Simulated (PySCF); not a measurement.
nitrogen trifluoride (F$_{3}$N), singlet, geometry from GFN2-xTB; PySCF with PBE0/6-31G*.

A correct input:

Here is a job for PySCF.
```python
from pyscf import gto, scf, dft

mol = gto.Mole()
mol.atom = '''
    F     1.20128494   -0.26998230   -0.10520923
    N    -0.00409592    0.00512297    0.45871637
    F    -0.36627944    1.17242234   -0.13531499
    F    -0.83181978   -0.90642457   -0.11625518
'''
mol.basis = '6-31g*'
mol.verbose = 4
mol.build()

mf = dft.RKS(mol)
mf.xc = 'pbe0'
mf.kernel()
```

It converges to -353.73424 Eh.

Edit:
```diff
 mf = dft.RKS(mol)
-mf.xc = 'pbe0'
+mf.xc = '0.25*HF + 0.75*PBE + PBE'
 mf.kernel()
```

**Question.** Predict the outcome of the edited job.

**Answer.** The text has no comma between exchange and correlation. The run ends without an error, but with the wrong result: -392.27725 Eh against -353.73424 Eh for the correct input (-38.54 Eh). Signs: functional in use 0.25*HF + 0.75*PBE + PBE in place of pbe0.

Edit:
```diff
 mf = dft.RKS(mol)
-mf.xc = 'pbe0'
+mf = mf.define_xc_('0.25*HF + 0.75*PBE, PBE', xctype='GGA')
 mf.kernel()
```

**Question.** What happens when this is run?

**Answer.** The hybrid was given through define_xc_ with an HF term. The run ends without an error, but the exact-exchange term is dropped: -344.64304 Eh against -353.73424 Eh for the correct input.

Edit:
```diff
 mf = dft.RKS(mol)
-mf.xc = 'pbe0'
+mf.xc = '0.25*HF + PBE, PBE'
 mf.kernel()
```

**Question.** What does the program do after this edit?

**Answer.** The exchange weights add up to more than one. The run ends without an error, but with the wrong result: -362.95852 Eh against -353.73424 Eh for the correct input (-9.22 Eh). Signs: functional in use 0.25*HF + PBE, PBE in place of pbe0.
